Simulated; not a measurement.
Consider the ligand exchange at a Ge–C bond: `[Cl][GaH][CH2][GeH3]` + `BO` → `B[O][GeH3]` + `[CH3][GaH][Cl]`.

Calculated with an electronic-structure code (gas phase, PBE0-D4/def2-TZVP geometries, no zero-point term in ΔE). CCSD(T)/CBS adds triple-zeta CCSD(T) − MP2 to the extrapolated MP2 energy (def2 sets, frozen cores). This one scheme is used for every species. DFT in def2-TZVPP. HSE06 is defined as in plane-wave codes. For Ga, Ge outer-core shells are correlated without core-valence functions, which leaves a few kJ/mol of doubt a bond. Scalar relativity is left out up to krypton. One conformer a species, not always the lowest.

| level | ΔE (kcal/mol) | difference from CCSD(T)/CBS |
| --- | --- | --- |
| LDA (SPW92) | -5.3 | 0.5 |
| PBE-D4 | -5.8 | 0.0 |
| BLYP-D4 | -8.1 | -2.3 |
| r2SCAN-D4 | -7.3 | -1.5 |
| HSE06 | -6.4 | -0.6 |
| CAM-B3LYP | -9.4 | -3.6 |
| MP2/def2-SVP | -6.7 | -0.9 |
| CCSD/def2-TZVPP | -7.0 | -1.2 |
| CCSD(T)/def2-TZVPP | -6.6 | -0.8 |
| CCSD/CBS(def2) | -6.3 | -0.5 |
| CCSD(T)/CBS | -5.8 | 0 |

Largest T1 diagnostic among the species: 0.014.

The D4 term adds +1.3 kcal/mol with B3LYP and +0.8 kcal/mol with PBE0; it sums over pairs of atoms, weighted by their polarisabilities, and B3LYP, whose exchange is more repulsive, gets the larger term. In def2-TZVPP, CCSD(T) changes the Hartree–Fock value by +4.8 kcal/mol (the triples alone add +0.5 kcal/mol) and MP2 changes it by +5.2 kcal/mol.

CCSD(T)/CBS has its own doubt, a few kJ/mol and more with outer-core shells, so smaller differences from it don't rank the levels.

B3LYP here is the variant with VWN-RPA as its local correlation; programs differ in this.

Wall times of runs on species here (5 to 10 atoms): BLYP-D4/def2-TZVPP single point (4 runs), 0.65 to 2.7 s each; PBE0-D4/def2-TZVPP single point (4 runs), 0.65 to 5.5 s each; PBE0-D4/def2-TZVP relaxation (4 runs), 3.9 to 66 s each; PBE0-D4/def2-TZVP vibrational analysis (4 runs), 13 s to 3.1 min each. They ran on 2 to 4 threads of Arm Neoverse V1 (where recorded). Some hosts were shared with other jobs. The program was a development build.
